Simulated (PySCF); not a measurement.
One of the candidates below gave these computed data.

All candidates are C5H7O2P.

| technique | computed result |
| --- | --- |
| Rotational structure | rotational constants A, B, C: 2.703, 1.021, 0.898 GHz [GFN2-xTB] |
| 1H NMR | chemical shifts (computed TMS as zero) by class: 6.61 (1 H), 6.42 (1 H), 6.38 (1 H), 2.63 (1 H), 2.10 (3 H) ppm [GIAO PBE0/pcSseg-1] |
| UV, first state | lowest singlet excitation: 5.93 eV (209 nm, f = 0.001) [TDDFT CAM-B3LYP/def2-SVPD] |
| Polarisability | 88.8 au [CAM-B3LYP/def2-SVPD] |
| 13C NMR | chemical shifts (computed TMS as zero) by class: 141.1 (1 C), 140.4 (1 C), 105.2 (1 C), 82.0 (1 C), 5.1 (1 C) ppm [GIAO PBE0/pcSseg-1] |
| Dipole | 3.48 D [CAM-B3LYP/def2-SVPD] |
| UV, strongest line | among the 8 lowest singlet transitions: S6 at 7.33 eV (169 nm, f = 0.433) [TDDFT CAM-B3LYP/def2-SVPD] |

The electronic properties come from PySCF, for the isolated species, density fitting. Levels stand in brackets. The structure is a single GFN2-xTB conformer in the gas phase; no vibrational or solvent corrections. NMR classes are plain means over equivalent atoms (diastereotopic ones count apart unless rotation or inversion swaps them), as if these changed places fast.

Problem. Which candidate is it?
A. `C#C[P@@](=O)(O)C1CC1`
B. `COc1oc(C)cp1`
C. `C=C[P@](=O)(O)C#CC`
D. `COc1cpc(C)o1`
E. `OCPc1ccco1`

Solution. C. It is `C=C[P@](=O)(O)C#CC`. Numbering: `[CH2:1]=[CH:2][P@:3](=[O:4])([OH:5])[C:6]#[C:7][CH3:8]`. 5 carbons fall into 5 classes; from least to most shielded: alkene CH carbon [C2] (141.1 ppm), terminal =CH2 carbon [C1] (140.4 ppm), alkyne carbon [C7] (105.2 ppm), alkyne carbon [C6] (82.0 ppm), propargylic carbon [C8] (5.1 ppm). Hydrogen classes from least to most shielded: 1 H on a terminal =CH2 carbon, C1 (6.61 ppm), 1 H on a terminal =CH2 carbon, C1 (6.42 ppm), 1 H on an alkene CH carbon, C2 (6.38 ppm), 1 H on a hydroxyl oxygen, O5 (2.63 ppm), 3 H on a propargylic carbon, C8 (2.10 ppm). The optimised geometry has point group C1 and is an asymmetric top.

The others, at the same levels:
- `C#C[P@@](=O)(O)C1CC1` fails: its computed 13C shifts are 92.9 (1 C), 84.6 (1 C), 15.9 (1 C), 3.7 (1 C), 3.4 (1 C) ppm, 1H shifts are 2.80 (1 H), 2.20 (1 H), 1.17 (1 H), 1.10 (1 H), 0.75 (1 H), 0.73 (1 H), 0.69 (1 H) ppm and rotational constant A is 2.524 GHz (against 2.703 GHz).
- `COc1oc(C)cp1` fails: its computed 13C shifts are 213.0 (1 C), 154.2 (1 C), 122.7 (1 C), 59.7 (1 C), 19.0 (1 C) ppm, 1H shifts are 6.45 (1 H), 4.03 (3 H), 2.44 (3 H) ppm and rotational constant A is 3.737 GHz (against 2.703 GHz).
- `COc1cpc(C)o1` fails: its computed 13C shifts are 192.9 (1 C), 170.8 (1 C), 98.1 (1 C), 56.6 (1 C), 21.8 (1 C) ppm, 1H shifts are 5.71 (1 H), 4.06 (3 H), 2.69 (3 H) ppm and rotational constant A is 3.226 GHz (against 2.703 GHz).
- `OCPc1ccco1` fails: its computed 13C shifts are 154.4 (1 C), 153.5 (1 C), 127.2 (1 C), 118.0 (1 C), 63.2 (1 C) ppm, 1H shifts are 7.84 (1 H), 7.01 (1 H), 6.70 (1 H), 4.12 (1 H), 4.00 (2 H), 1.60 (1 H) ppm and lowest singlet excitation is 5.51 eV (225 nm, f = 0.274) (against 5.93 eV).

Each candidate is one conformer, not necessarily the lowest. The conformers computed, where there is a choice (atom-mapped SMILES and torsion angles):
- `[CH2:1]=[CH:2][P@:3](=[O:4])([OH:5])[C:6]#[C:7][CH3:8]`: C1–C2–P3–O4 -8°, H–O5–P3–C2 135°
- `[CH:1]#[C:2][P@@:3](=[O:4])([OH:5])[CH:6]1[CH2:7][CH2:8]1`: C2–P3–C6–C7 82°, H–O5–P3–C2 -113°
- `[CH3:1][O:2][c:3]1[o:4][c:5]([CH3:6])[cH:7][p:8]1`: C1–O2–C3–O4 180°
- `[CH3:1][O:2][c:3]1[cH:4][p:5][c:6]([CH3:7])[o:8]1`: C1–O2–C3–C4 180°
- `[OH:1][CH2:2][PH:3][c:4]1[cH:5][cH:6][cH:7][o:8]1`: O1–C2–P3–C4 56°, C2–P3–C4–C5 -89°, H–O1–C2–P3 -59°

Run times: 10 timed runs behind this (inputs of 15 atoms) took 23 s to 2.1 min of wall time each (median 46 s), on one thread of Arm Neoverse V1 or Arm Neoverse V2 (where recorded). Among them: PBE0/pcSseg-1 NMR shielding (5 runs), 23 to 72 s each; TDDFT B3LYP/def2-SVPD (2 runs), 38 to 40 s each; TDDFT CAM-B3LYP/def2-SVPD (2 runs), 53 s to 2.1 min each. The times give a sense of scale, and aren't a controlled comparison. Some hosts were shared with other jobs, which can slow a run.
